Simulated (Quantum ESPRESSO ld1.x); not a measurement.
Species: Fm31+. Configuration: [Xe] 4f14 5d1. Method: Dirac Kohn-Sham, PBEsol, spin-unpolarised, spherical densities, point nucleus; open shells are shared between the two j in proportion to 2j + 1; computed with ld1.x of Quantum ESPRESSO 7.5.

Unscreened Slater integrals over Kohn-Sham orbitals (hartree). Large and small components are both included.

F0(5d5/2,5d5/2): 1.3956
F2(5d5/2,5d5/2): 0.73764
F4(5d5/2,5d5/2): 0.51176
F0(5d5/2,5d3/2): 1.4122
F2(5d5/2,5d3/2): 0.74530
G2(5d5/2,5d3/2): 0.74167
G4(5d5/2,5d3/2): 0.51474
F0(5d5/2,5p3/2): 1.4354
F2(5d5/2,5p3/2): 0.76007
G1(5d5/2,5p3/2): 0.96309
G3(5d5/2,5p3/2): 0.61599
F0(5d5/2,5p1/2): 1.4966
G3(5d5/2,5p1/2): 0.57044
F0(5d5/2,5s1/2): 1.5068
G2(5d5/2,5s1/2): 0.68433
F0(5d3/2,5d3/2): 1.4297
F2(5d3/2,5d3/2): 0.75502
F0(5d3/2,5p3/2): 1.4540
F2(5d3/2,5p3/2): 0.77197
G1(5d3/2,5p3/2): 0.97906
G3(5d3/2,5p3/2): 0.62763
F0(5d3/2,5p1/2): 1.5193
G1(5d3/2,5p1/2): 0.94630
F0(5d3/2,5s1/2): 1.5300
G2(5d3/2,5s1/2): 0.72797
F0(5p3/2,5p3/2): 1.4807
F2(5p3/2,5p3/2): 0.79464
F0(5p3/2,5p1/2): 1.5506
G2(5p3/2,5p1/2): 0.76540
F0(5p3/2,5s1/2): 1.5621
G1(5p3/2,5s1/2): 0.98095
F0(5p1/2,5p1/2): 1.6390
F0(5p1/2,5s1/2): 1.6533
G1(5p1/2,5s1/2): 1.1384
F0(5s1/2,5s1/2): 1.6684

Cost: the calculation behind this took 0.94 s (wall time) on one thread (processor not recorded).
